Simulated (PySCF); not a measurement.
## Distorted geometries of [Gd(HCOO)]2+

[Gd(HCOO)]2+ (singlet in the valence; each metal's 4f electrons, 7 of them, lie in its core potential, out of spins and levels). PySCF 2.14.0, RKS BP86, Gd lcecp-1-SVP with ECP53, O def2-SVP, C def2-SVP, H def2-SVP; non-relativistic Hamiltonian with scalar-relativistic core potentials where named; density fitting; no spin-orbit coupling. Relaxed geometry:

```xyz
5

Gd    0.0000    0.0000   -0.2857
O     1.1004    0.0000    1.5749
O    -1.1004    0.0000    1.5749
C     0.0000    0.0000    2.2676
H     0.0000    0.0000    3.3845
```

Order these distorted geometries by energy above the relaxed one, lowest first.
A.
```xyz
5

Gd   -0.0944    0.0091   -0.3504
O     1.2236   -0.1114    1.6430
O    -1.1801    0.0194    1.5930
C     0.0093    0.0767    2.2341
H     0.0416    0.0061    3.3964
```
B.
```xyz
5

Gd    0.0044    0.0077   -0.2879
O     1.0719   -0.0123    1.5499
O    -1.0975   -0.0189    1.5932
C     0.0153    0.0003    2.2641
H     0.0059    0.0232    3.3967
```
C.
```xyz
5

Gd   -0.0798   -0.2133   -0.2349
O     1.1403    0.1783    1.4811
O    -1.1917    0.0204    1.4826
C     0.0167    0.0510    2.2778
H     0.1146   -0.0364    3.5095
```

B (0.04 eV), A (0.75 eV), C (0.88 eV).

Which forces (eV/Å) act in the one that lies 0.88 eV up?


```
Gd   0.23 -0.04 -1.60
O   -3.17 -0.58  2.86
O    3.05 -0.10  3.54
C    0.46  0.51 -2.11
H   -0.57  0.21 -2.68
```
Forces carry noise of the integration grid, about 0.01 to 0.03 eV/Å.

An lcecp potential fixes the number of 4f electrons, so in runs with it no electron can move into or out of that shell.

Cost: 4 timed runs behind this (inputs of 5 atoms) took 3 to 16 s of wall time each, on 2 threads of Arm Neoverse V1. The hosts were shared with other jobs.
